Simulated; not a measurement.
Np, configuration [Rn] 5f4 6d1 7s2. Method: scalar-relativistic Kohn-Sham, SCAN, spin-unpolarised, spherical densities, finite nucleus; meta-GGA in the generalised Kohn-Sham scheme; Fermi nuclear charge, rms radius 5.7436 fm; computed with a radial shooting solver on a logarithmic mesh with Libxc functionals.

Unscreened Slater integrals over Kohn-Sham orbitals (cm^-1).

| integral | value |
|---|---|
| F0(6d,6d) | 62606 |
| F2(6d,6d) | 31620 |
| F4(6d,6d) | 20523 |
| F0(6d,5f) | 79411 |
| F2(6d,5f) | 25243 |
| F4(6d,5f) | 13435 |
| G1(6d,5f) | 16600 |
| G3(6d,5f) | 11674 |
| G5(6d,5f) | 8588.2 |
| F0(6d,7s) | 54749 |
| G2(6d,7s) | 21971 |
| F0(6d,6p) | 76847 |
| F2(6d,6p) | 33271 |
| G1(6d,6p) | 34437 |
| G3(6d,6p) | 21370 |
| F0(5f,5f) | 143270 |
| F2(5f,5f) | 69653 |
| F4(5f,5f) | 44924 |
| F6(5f,5f) | 32778 |
| F0(5f,7s) | 63727 |
| G3(5f,7s) | 4481.1 |
| F0(5f,6p) | 121020 |
| F2(5f,6p) | 55287 |
| G2(5f,6p) | 39710 |
| G4(5f,6p) | 28675 |
| F0(7s,7s) | 50310 |
| F0(7s,6p) | 62212 |
| G1(7s,6p) | 6181.4 |
| F0(6p,6p) | 110240 |
| F2(6p,6p) | 59975 |

Derived for the open shells (J is the average intra-shell exchange parameter used in DFT+U). 5f: F4/F2 = 0.645, F6/F2 = 0.471, J = (286 F2 + 195 F4 + 250 F6)/6435 = 5730 cm^-1. 6d: Racah B = F2/49 - 5 F4/441 = 412.6 cm^-1, C = 35 F4/441 = 1629 cm^-1, C/B = 3.95, F4/F2 = 0.649, J = (F2 + F4)/14 = 3724 cm^-1.

Cost: the calculation behind this took 0.22 s of wall time on one thread (processor not recorded).
